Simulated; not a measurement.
One change: `NBNC=O` becomes `O=CNCF`.

PBE0-D4/def2-TZVP geometries, multiplicity 1. Each molecule was computed in one conformer, which needn't be the lowest.

| property | `NBNC=O` |
| --- | --- |
| HOMO energy (B3LYP/def2-TZVPP) / eV | -7.25 |
| LUMO energy (PBE/def2-TZVPP) / eV | -1.22 |
| HOMO–LUMO gap (PBE0/def2-TZVPP) / eV | 7.34 |
| HOMO–LUMO gap (PBE/def2-TZVPP) / eV | 4.62 |
| size of the dipole moment (B3LYP/def2-TZVPP) / D | 4.97 |
| size of the dipole moment (ωB97M-V/def2-TZVPP) / D | 4.95 |

Q: Give the same properties after the change, and the shifts. (Best estimate.)

A: The calculation gave: 
| property | `O=CNCF` | shift |
| --- | --- | --- |
| HOMO energy (B3LYP/def2-TZVPP) / eV | -7.72 | -0.47 |
| LUMO energy (PBE/def2-TZVPP) / eV | -1.14 | 0.08 |
| HOMO–LUMO gap (PBE0/def2-TZVPP) / eV | 7.96 | 0.62 |
| HOMO–LUMO gap (PBE/def2-TZVPP) / eV | 5.16 | 0.54 |
| size of the dipole moment (B3LYP/def2-TZVPP) / D | 3.80 | -1.17 |
| size of the dipole moment (ωB97M-V/def2-TZVPP) / D | 3.80 | -1.15 |

With PBE0 the HOMO falls by 0.46 eV and the LUMO rises by 0.16 eV, so the gap widens by about 0.62 eV. PBE moves the HOMO by -0.46 eV and ωB97M-V by -0.45 eV. The zero-point energy changes by -25.3 kJ/mol with -3 modes. Dipoles are sizes alone; their direction can turn.

B3LYP here is the variant with VWN-RPA as its local correlation; programs differ in this.

Positive LUMOs are unbound, so they and the gaps depend on the basis.

Wall-clock times of runs on species here (9 to 10 atoms): PBE0-D4/def2-TZVPP single point (2 runs), 2.7 to 5.5 s each; B97M-V/def2-TZVPP single point (2 runs), 8 to 20 s each; wB97M-V/def2-TZVPP single point (2 runs), 9 to 24 s each; PBE0-D4/def2-TZVP relaxation (2 runs), 46 to 81 s each; PBE0-D4/def2-TZVP vibrational analysis (2 runs), 2 to 4.6 min each. They ran on 2 threads of AMD EPYC 7B13 or Arm Neoverse N1. The hosts were shared with other jobs. The program was a development build.
